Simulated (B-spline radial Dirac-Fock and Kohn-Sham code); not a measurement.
**K emission of Np**

System: atomic neptunium, configuration [Rn] 5f4 6d1 7s2.

Model: a relativistic independent-particle model: LDA orbitals of the hole state, radiative multipoles to third order, Auger rates from the Coulomb interaction with a continuum orbital, Dirac-Fock energies. Program: an atomic code on a B-spline grid.

```csv
line,multipole,energy (eV),width (meV),share (%),tabulated share (%)
K-L1,M1,96231.1,118,0.125,–
Kα2 (K-L2),E1,97063.3,28400,29.9,29.9
Kα1 (K-L3),E1,101054.4,45300,47.8,47.6
K-M1,M1,112915.7,37.9,0.0400,–
Kβ3 (K-M2),E1,113291.7,5160,5.44,5.65
Kβ1 (K-M3),E1,114221.8,10200,10.8,11.1
Kβ5'' (K-M4),E2,114811.7,188,0.198,–
Kβ5' (K-M5),E2,114996.9,213,0.224,–
Kβ2'' (K-N2),E1,117326.1,1290,1.36,1.46
Kβ2' (K-N3),E1,117572.0,2650,2.80,2.98
K-N4,E2,117843.8,55.6,0.0586,–
K-N5,E2,117888.9,63.3,0.0667,–
K-O2,E1,118389.3,315,0.332,–
K-O3,E1,118447.4,644,0.679,–
K-P2,E1,118634.4,56.6,0.0597,–
K-P3,E1,118644.3,107,0.113,–
```

The listed lines hold 100.0 % of the radiative rate. The radiative width is 94.9 eV in the length form and 97.1 eV in the velocity form; the two differ because the transition energies are not eigenvalue differences of the potential that gave the orbitals. Kα2/Kα1 is 0.627 and Kβ/Kα is 0.285; a single-potential model such as this gives Kβ/Kα some per cent low, since it omits exchange and overlap corrections. Tabulated shares: Scofield radiative rates as tabulated in xraylib 4.2.

Values without a named source are computed, but for edge energies of neutral atoms, which are taken from tables.
